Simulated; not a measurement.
Reaction (formal exchange of groups at a B–I bond): `BI` + `C[SiH](F)[SiH2]O` → `B[SiH2][SiH](C)F` + `OI`

Program: an electronic-structure code. Geometries: PBE0-D4/def2-TZVP. ΔE: electronic, gas phase. CCSD(T)/CBS is the MP2 limit (def2-TZVPP, def2-QZVPP) plus CCSD(T) − MP2 in def2-TZVPP, frozen cores. Functionals use def2-TZVPP. Elements past krypton have def2 core potentials. For I outer-core shells are correlated without core-valence functions, which leaves a few kJ/mol of doubt a bond. Each species was taken in one conformer, which may not be the lowest.

```csv
level,ΔE (eV)
B97M-V,2.98
r2SCAN0-D4,3.30
BHLYP,3.32
CCSD/def2-TZVPP,3.30
```

**Question.** What does CCSD(T)/CBS give? (Estimate.)

**Answer.** The program gave: +3.22 eV. The listed levels differ from it by -0.24, 0.08, 0.10, 0.08 eV.

Largest T1 diagnostic among the species: 0.013.

In def2-TZVPP, CCSD(T) changes the Hartree–Fock value by −0.26 eV (the triples alone add −0.04 eV) and MP2 changes it by −0.05 eV. From r2SCAN to r2SCAN0 (25 % exact exchange), in def2-TZVPP and without D4, ΔE moves by +0.14 eV. Leaving LDA and LC-ωPBE aside and taking each functional with its dispersion term where it has one, the values, not all of them listed here, spread over 0.45 eV, from revPBE-D4 to PBE-QIDH. LDA lies +0.13 eV from PBE without D4.

CCSD(T)/CBS has its own doubt, a few kJ/mol and more with outer-core shells, so smaller differences from it don't rank the levels.

Wall-clock times of runs on species here (3 to 13 atoms): LC-wPBE/def2-TZVPP single point (3 runs), 0.55 to 2.9 s each; PBE0-D4/def2-TZVPP single point (4 runs), 0.45 to 9.1 s each; PBE0-D4/def2-TZVP relaxation (4 runs), 2.6 s to 1.9 min each; CCSD(T)/def2-TZVPP single point (4 runs), 1.9 s to 7.3 min each. They ran on 4 threads of AMD EPYC 7B13 or Arm Neoverse V1 (where recorded). Some hosts were shared with other jobs. The program was a development build.
